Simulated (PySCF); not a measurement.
Ga(Cl)3(OH2) (Cl₃GaH₂O), SMILES O.[Cl][Ga]([Cl])[Cl] (of its parts, which are bonded in the computed structure), neutral, multiplicity 1. Atoms are numbered in the order given.

```xyz
7

Ga     0.0684    -0.0581     0.0000
Cl    -0.9982    -0.4764    -1.8543
Cl     2.2189    -0.1123     0.0000
Cl    -0.9982    -0.4764     1.8543
O     -0.4719     1.9776     0.0000
H     -1.0634     2.0419     0.7830
H     -1.0634     2.0419    -0.7830
```

Geometry optimised at PBE-D3(BJ)/def2-SVP. The structure was generated by enumeration; whether it is a known compound was not checked.

Calculation: PBE-D3(BJ)/def2-SVP run with PySCF 2.14.0.

Frequencies are harmonic and unscaled.

Computed normal modes with their intensities:
```json
[
 {"mode": "1", "ν (cm⁻¹)": "97", "IR (km/mol)": "0.3", "moving atoms (share of kinetic energy)": "O 51 %, Cl 29 %, H 16 %"},
 {"mode": "2", "ν (cm⁻¹)": "104", "IR (km/mol)": "5.3", "moving atoms (share of kinetic energy)": "Cl 58 %, O 34 %"},
 {"mode": "3", "ν (cm⁻¹)": "115", "IR (km/mol)": "2.1", "moving atoms (share of kinetic energy)": "Cl 77 %, Ga 20 %"},
 {"mode": "4", "ν (cm⁻¹)": "128", "IR (km/mol)": "7.4", "moving atoms (share of kinetic energy)": "Cl 52 %, Ga 23 %, O 18 %"},
 {"mode": "5", "ν (cm⁻¹)": "147", "IR (km/mol)": "35.3", "moving atoms (share of kinetic energy)": "Cl 48 %, Ga 38 %, O 10 %"},
 {"mode": "6", "ν (cm⁻¹)": "257", "IR (km/mol)": "56.4", "moving atoms (share of kinetic energy)": "H 94 %"},
 {"mode": "7", "ν (cm⁻¹)": "328", "IR (km/mol)": "18.0", "moving atoms (share of kinetic energy)": "O 62 %, Ga 22 %, Cl 10 %"},
 {"mode": "8", "ν (cm⁻¹)": "352", "IR (km/mol)": "1.0", "moving atoms (share of kinetic energy)": "Cl 89 %, O 10 %"},
 {"mode": "9", "ν (cm⁻¹)": "416", "IR (km/mol)": "69.6", "moving atoms (share of kinetic energy)": "Cl 60 %, Ga 37 %"},
 {"mode": "10", "ν (cm⁻¹)": "436", "IR (km/mol)": "77.4", "moving atoms (share of kinetic energy)": "Cl 56 %, Ga 39 %"},
 {"mode": "11", "ν (cm⁻¹)": "583", "IR (km/mol)": "352.3", "moving atoms (share of kinetic energy)": "H 81 %, O 15 %"},
 {"mode": "12", "ν (cm⁻¹)": "664", "IR (km/mol)": "17.6", "moving atoms (share of kinetic energy)": "H 88 %, O 9 %"},
 {"mode": "13", "ν (cm⁻¹)": "1552", "IR (km/mol)": "66.1", "moving atoms (share of kinetic energy)": "H 93 %"},
 {"mode": "14", "ν (cm⁻¹)": "3581", "IR (km/mol)": "44.3", "moving atoms (share of kinetic energy)": "H 96 %"},
 {"mode": "15", "ν (cm⁻¹)": "3674", "IR (km/mol)": "137.3", "moving atoms (share of kinetic energy)": "H 93 %"}
]
```
